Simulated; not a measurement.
Calculated with an electronic-structure code (gas phase, PBE0-D4/def2-TZVP geometries, no zero-point term in ΔE). CBS: MP2 limit from def2 TZ/QZ plus the TZ coupled-cluster correction, frozen cores. DFT in def2-TZVPP. For Ge outer-core shells are correlated without core-valence functions, which leaves a few kJ/mol of doubt a bond. Scalar relativity is left out up to krypton. One conformer a species, not always the lowest.

Consider the redistribution: `P[SiH]1CS1` + `N#[C][GeH2][SH]` → `N#C[SiH]1CS1` + `[PH2][GeH2][SH]`.

```
  level  ΔE (kJ/mol)
ωB97M-V        -14.3
LC-ωPBE         -9.5
```

Problem. What does CCSD(T)/CBS give? (Best estimate.)

Solution. The calculation gave: -13.7 kJ/mol. The listed levels differ from it by -0.6, 4.2 kJ/mol.

Largest T1 diagnostic among the species: 0.014.

Leaving LDA and LC-ωPBE aside and taking each functional with its dispersion term where it has one, the values, not all of them listed here, spread over 8.0 kJ/mol, from BLYP-D4 to ωB97X-V. From BLYP to BHLYP (50 % exact exchange), in def2-TZVPP and without D4, ΔE moves by +4.3 kJ/mol.

CCSD(T)/CBS has its own doubt, a few kJ/mol and more with outer-core shells, so smaller differences from it don't rank the levels.

Wall times of runs on species here (7 to 9 atoms): BLYP-D4/def2-TZVPP single point (4 runs), 1.2 to 3.7 s each; PBE0-D4/def2-TZVP vibrational analysis (4 runs), 61 s to 3.3 min each. They ran on 2 threads of Arm Neoverse V1 or Intel Xeon 6975P-C. The hosts were shared, so the times are rough. The program was a development build.
